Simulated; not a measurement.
Species: 1-iodocyclopenta-1,3-diene, C5H5I, net charge 0, singlet state. 
Coordinates optimised at B3LYP-D3(BJ)/def2-TZVP:
```xyz
11

I      1.3205     0.1347     0.0800
C     -0.7513    -0.0123    -0.0640
C     -1.6083     0.9583    -0.4204
C     -2.9665     0.4098    -0.3848
C     -2.9260    -0.8799    -0.0100
C     -1.4988    -1.2801     0.2336
H     -1.3539     1.9721    -0.6893
H     -3.8535     0.9773    -0.6279
H     -3.7653    -1.5484     0.1069
H     -1.1788    -2.1002    -0.4174
H     -1.3298    -1.6169     1.2616
```

Total electronic energies in hartree. Correlated levels leave the core frozen unless marked. No spin-orbit coupling. Frozen are the shells of the preceding noble gas and the d and f shells that filled before the atom's block. In def2 rows, elements after Kr have scalar-relativistic effective core potentials. CBS(X,Y): correlation extrapolated as X^-3; Hartree-Fock from the larger set. The bracket is a focal-point correction in the basis named.

The Hartree-Fock reference is unstable (checked in the largest basis), which strains HF and MP2. 

```json
[
 {"level": "HF/def2-SVPD", "program": "unnamed code", "energy (Eh)": "-488.72355"},
 {"level": "PBE/def2-TZVPD", "program": "unnamed code", "energy (Eh)": "-491.01207"},
 {"level": "BLYP/def2-TZVPD", "program": "unnamed code", "energy (Eh)": "-491.13439"},
 {"level": "r2SCAN/def2-TZVPD", "program": "unnamed code", "energy (Eh)": "-491.27843"},
 {"level": "B97M-V/def2-TZVPD", "program": "unnamed code", "energy (Eh)": "-491.27397"},
 {"level": "B3LYP-D3(BJ)/def2-TZVPD", "program": "unnamed code + dftd3", "energy (Eh)": "-491.39737"},
 {"level": "PBE0-D4/def2-TZVP", "program": "unnamed code + dftd4", "energy (Eh)": "-491.06674"},
 {"level": "PBE0-D4/def2-TZVPD", "program": "unnamed code + dftd4", "energy (Eh)": "-491.06740"},
 {"level": "PBE0/def2-TZVP", "program": "unnamed code", "energy (Eh)": "-491.05689"},
 {"level": "PBE0/def2-QZVPP", "program": "unnamed code", "energy (Eh)": "-491.07003"},
 {"level": "BHLYP/def2-TZVPD", "program": "unnamed code", "energy (Eh)": "-491.10510"},
 {"level": "HSE06-D3(BJ)/def2-TZVPD", "program": "unnamed code + dftd3", "energy (Eh)": "-491.05307"},
 {"level": "LC-wPBE/def2-TZVPD", "program": "unnamed code", "energy (Eh)": "-491.17305"},
 {"level": "B2GP-PLYP-D4/def2-TZVPD", "program": "unnamed code + dftd4", "energy (Eh)": "-490.71415"},
 {"level": "RPA@PBE/def2-TZVPP", "program": "unnamed code", "energy (Eh)": "-490.39558"},
 {"level": "SCS-MP2/def2-TZVPP", "program": "unnamed code", "energy (Eh)": "-489.86265"},
 {"level": "SCS-MP2/def2-TZVPPD", "program": "unnamed code", "energy (Eh)": "-489.86743"},
 {"level": "CCSD/def2-SVP", "program": "unnamed code", "energy (Eh)": "-489.51830"},
 {"level": "CCSD/def2-QZVPP", "program": "unnamed code", "energy (Eh)": "-489.97916"},
 {"level": "CCSD(T)/def2-SVPD", "program": "unnamed code", "energy (Eh)": "-489.59526"},
 {"level": "RI-MP2/CBS(def2-TZVPP,def2-QZVPP)+[CCSD(T)-MP2]/def2-TZVPP", "program": "unnamed code", "energy (Eh)": "-490.0902"},
 {"level": "CCSD(T)/CBS(def2-TZVPP,def2-QZVPP)", "program": "unnamed code", "energy (Eh)": "-490.0813"},
 {"level": "CCSD(T)/CBS(def2-TZVPPD,def2-QZVPPD)", "program": "unnamed code", "energy (Eh)": "-490.0794"}
]
```

Totals of different functionals don't rank their quality; only differences between species are comparable.
